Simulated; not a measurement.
Results of a calculation; reference values are marked as such.
All-electron atom: Cl3+ in [He] 2s2 2p4 3s2 3p4 (not the ground configuration).

Code: a radial shooting solver on a logarithmic mesh with Libxc functionals. Model: scalar-relativistic Kohn-Sham, LDA (Slater exchange, Perdew-Wang correlation), spin-polarised, spherical densities, point nucleus; open shells are filled with parallel spins first.

Energy parts (eV):
total: -12021.682
kinetic: 12072.047
electron-nucleus: -27737.139
Hartree: 4286.057
exchange-correlation: -642.647

Orbitals (lengths in bohr, moments of r in powers of bohr; <r^-3> diverges for s and p1/2):
orbital  occ.  eigenvalue (eV)  <1/r>  <r^-3>      <r^4>
1s up       1        -2872.506  16.63       -  0.0003216
1s down     1        -2866.284  16.66       -  0.0003194
2s up       1        -348.8648  3.462       -    0.08105
2s down     1        -339.4605  3.432       -    0.08353
2p up       3        -294.4248  3.382   115.6    0.06569
2p down     1        -283.5221  3.353   113.6    0.06899
3s up       1         -68.9237  1.109       -      5.301
3s down     1         -65.4204  1.089       -      5.746
3p up       3         -54.5415  1.026   15.25      6.952
3p down     1         -51.1504  1.001   14.57      7.813

The highest occupied level is 3p down at -51.150 eV. Summed over all electrons, <r^2> = 13.29 bohr^2, which gives a Langevin (diamagnetic) susceptibility term of -10.5 x 10^-6 cm^3/mol.

Time and hardware: the run behind this took 0.14 s of wall time on one thread (processor not recorded).
